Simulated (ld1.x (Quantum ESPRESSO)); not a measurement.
## O (Z = 8): PAW pseudisation with PBE, scalar-relativistic reference atom.

ld1.x (Quantum ESPRESSO) 7.5 input, shortened:

```
&input
   title='O', zed=8., rel=1, dft='PBE', iswitch=3,
   config='[He] 2s2 2p4 3d-2'
 /
 &inputp
   pseudotype=3, lpaw=.true., tm=.true., lloc=-1, rcloc=0.70,
   nlcc=.true., new_core_ps=.true.,
   which_augfun='BESSEL', rmatch_augfun=0.80
 /
5
2S  1  0   2.00   0.00  0.75  0.85  0.0
2S  1  0   0.00   1.05  0.75  0.85  0.0
2P  2  1   4.00   0.00  1.65  2.25  0.0
2P  2  1   0.00   0.25  1.65  2.25  0.0
3D  3  2  -2.00   0.05  1.65  1.90  0.0
 &test
   configts(1)='2s2 2p4'
 /
```

All-electron outer shells of the reference configuration (PBE, scalar-relativistic, ld1.x):

| shell | level (eV) | outermost node (bohr) | outermost maximum (bohr) |
| --- | --- | --- | --- |
| 1s | -514.70 | – | 0.13 |
| 2s | -23.96 | 0.28 | 0.87 |
| 2p | -9.03 | – | 0.82 |

What the tests gave:

```json
{"Configuration tests": "test run stopped at test 1 of 7 (negative rho)", "Lowest eigenvalue of the overlap operator": "-6.29 (d channel); it is negative, so in a basis up to 400 Ry S is not positive definite and the file is unfit for use"}
```

The ghost test of this file was not conclusive. Its overlap operator is not positive definite in a basis up to 400 Ry (lowest eigenvalue p -2.11, d -6.29), so the file is unfit for use: the generalised eigenproblem breaks down once the basis is large enough, and its test numbers describe a broken file.

Generation and tests took about 1.2 s on one core of a shared server CPU.
